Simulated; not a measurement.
Reactions of `[F][GeH]([AlH2])[SiH3]`.

Isolated molecules relaxed with PBE0-D4/def2-TZVP; ΔE leaves out vibrations. CCSD(T)/CBS adds triple-zeta CCSD(T) − MP2 to the extrapolated MP2 energy (def2 sets, frozen cores). This one scheme is used for every species. Double bonds are as drawn, so ΔE can hold a change between cis and trans. DFT in def2-TZVPP. B3LYP here is the variant with VWN-RPA as its local correlation; programs differ in this. def2 core potentials past Kr. For Ge, Te outer-core shells are correlated without core-valence functions, which leaves a few kJ/mol of doubt a bond. Scalar relativity is left out up to krypton. One conformer a species, not always the lowest.

```
                                                                                reaction  B3LYP-D4 (eV)
`[F][GeH]([AlH2])[SiH3]` + `O[SiH2][AlH2]` → `[AlH2][O][SiH2][AlH2]` + `[F][GeH2][SiH3]`          -1.41
       `[F][GeH]([AlH2])[SiH3]` + tert-butanol → `CC(C)(C)[O][AlH2]` + `[F][GeH2][SiH3]`          -1.18
             `[F][GeH]([AlH2])[SiH3]` + `ClC[TeH]` → `[SiH3][Te]CCl` + `[F][GeH2][AlH2]`          -0.37
      `[F][GeH]([AlH2])[SiH3]` + `BC(F)[SiH3]` → `FC([SiH3])B[SiH3]` + `[F][GeH2][AlH2]`           0.36
         `[F][GeH]([AlH2])[SiH3]` + `FC[SiH2]S` → `FC[SiH]([SiH3])S` + `[F][GeH2][AlH2]`           0.21
                  `[F][GeH]([AlH2])[SiH3]` + ethanol → `CC[O][AlH2]` + `[F][GeH2][SiH3]`          -1.19
          `[F][GeH]([AlH2])[SiH3]` + dimethylamine → `C[N](C)[AlH2]` + `[F][GeH2][SiH3]`          -0.73
                  `[F][GeH]([AlH2])[SiH3]` + `NC=O` → `NC(=O)[SiH3]` + `[F][GeH2][AlH2]`           0.40
            `[F][GeH]([AlH2])[SiH3]` + `C/C=C/S` → `C/C=C\[S][AlH2]` + `[F][GeH2][SiH3]`          -0.82
      `[F][GeH]([AlH2])[SiH3]` + `C1N[SiH2]1` → `[AlH2][N]1C[SiH2]1` + `[F][GeH2][SiH3]`          -0.94
```

Question: Give the CCSD(T)/CBS values in the same order. (Best estimate.)

Answer: the program gave: -1.39, -1.15, -0.41, 0.34, 0.21, -1.16, -0.73, 0.39, -0.93, -0.93 eV.

Largest T1 diagnostic: 0.016, for `NC(=O)[SiH3]`.

Wall-clock times of runs on species here (6 to 17 atoms): PBE0-D4/def2-TZVPP single point (23 runs), 0.3 to 11 s each on 2 to 4 threads, plus one NVIDIA H100 GPU for one of the runs; PBE0-D4/def2-TZVP vibrational analysis (18 runs), 7 s to 5.2 min each on 2 to 4 threads. They ran on various AMD EPYC, Arm Neoverse and Intel Xeon processors (where recorded). Some hosts and some GPUs were shared with other jobs. The program was a development build.
